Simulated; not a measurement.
# Ligand exchange: InH2F + Sc(CH3)2(NH2) → InH2(NH2) + Sc(CH3)2F

Species: InH2F `[F][InH2]`, singlet; Sc(CH3)2(NH2), singlet; InH2(NH2), singlet; Sc(CH3)2F, singlet. The partners trade F for NH2: In–F and Sc–NH2 bonds give way to In–NH2 and Sc–F.

Shapes, held fixed at every level: PBE0-D4/def2-TZVP. Flexible molecules stand in one conformer, not always the lowest. Programs: an electronic-structure code. Electronic energies: no zero-point or thermal term.

```json
{"level": "BHLYP-D4/def2-TZVPP", "kind": "global hybrid", "ΔE (kJ/mol)": "-70.0", "less CCSD(T)/def2-TZVPP": "+5.1"}
{"level": "PBE0-D4/def2-TZVPP", "kind": "global hybrid", "ΔE (kJ/mol)": "-71.3", "less CCSD(T)/def2-TZVPP": "+3.8"}
{"level": "wB97M-V/def2-TZVPP", "kind": "range-separated hybrid", "ΔE (kJ/mol)": "-72.6", "less CCSD(T)/def2-TZVPP": "+2.5"}
{"level": "B2PLYP/def2-TZVPP", "kind": "double hybrid", "ΔE (kJ/mol)": "-71.7", "less CCSD(T)/def2-TZVPP": "+3.4"}
{"level": "MP2/def2-SVP", "kind": "perturbation theory", "ΔE (kJ/mol)": "-82.0", "less CCSD(T)/def2-TZVPP": "-6.9"}
{"level": "MP2/def2-TZVPP", "kind": "perturbation theory", "ΔE (kJ/mol)": "-77.7", "less CCSD(T)/def2-TZVPP": "-2.6"}
{"level": "CCSD/def2-SVP", "kind": "coupled cluster or CI", "ΔE (kJ/mol)": "-80.5", "less CCSD(T)/def2-TZVPP": "-5.4"}
{"level": "CCSD(T)/def2-TZVPP", "kind": "coupled cluster or CI", "ΔE (kJ/mol)": "-75.1", "less CCSD(T)/def2-TZVPP": "0.0"}
```

The highest level, CCSD(T)/def2-TZVPP, gives ΔE = -75.1 kJ/mol; the levels span -82.0 to -70.0. The column of differences is taken from that level and isn't an error. No measured value is set beside it here. For atoms past krypton def2 sets carry core potentials with scalar relativity. Outer-core shells of In, Sc are correlated, in sets that cover them unevenly.

Time and hardware: 26 timed runs behind this (inputs of 4 to 12 atoms) took 0.7 s to 4.2 min of wall time each (median 4.1 s), on 2 to 4 threads of Arm Neoverse V1 or Arm Neoverse V2 (where recorded). Among them: PBE0-D4/def2-TZVPP single point (4 runs), 0.9 to 3.7 s each; CCSD(T)/def2-SVP single point (4 runs), 0.7 to 8.5 s each; wB97M-V/def2-TZVPP single point (4 runs), 2.9 to 16 s each; CCSD(T)/def2-TZVPP single point (4 runs), 5.5 s to 4.2 min each. This isn't a like-for-like benchmark. Some hosts were shared, and the program was a development build.
